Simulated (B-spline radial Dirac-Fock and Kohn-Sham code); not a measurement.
# Radiative decay of the M5 hole in Ts

System: the free tennessine atom, configuration [Rn] 5f14 6d10 7s2 7p5 (predicted ground configuration).

The computed values come from an atomic code on a B-spline grid: a relativistic independent-particle model: LDA orbitals of the hole state, radiative multipoles to third order, Auger rates from the Coulomb interaction with a continuum orbital, Dirac-Fock energies.

```tsv
line	multipole	energy (eV)	rate (s⁻¹)	share (%)
Mζ1	E1	4597.4	2.69e+13	2.36
M5-N5	E2	5169.1	3.02e+11	0.0265
Mα2	E1	5720.1	4.52e+13	3.96
Mα1	E1	5764.2	8.86e+14	77.7
M5-O3	E1	6393.5	7.38e+12	0.647
M5-O6	E1	6844.9	8.21e+12	0.720
M5-O7	E1	6853.9	1.64e+14	14.4
M5-P3	E1	–	1.65e+12	0.145
```

The listed lines hold 100.0 % of the radiative rate. A dash stands for an energy that rests on an unreliable hole state. The radiative width is 0.751 eV in the length form and 0.753 eV in the velocity form; the two differ because the transition energies are not eigenvalue differences of the potential that gave the orbitals.
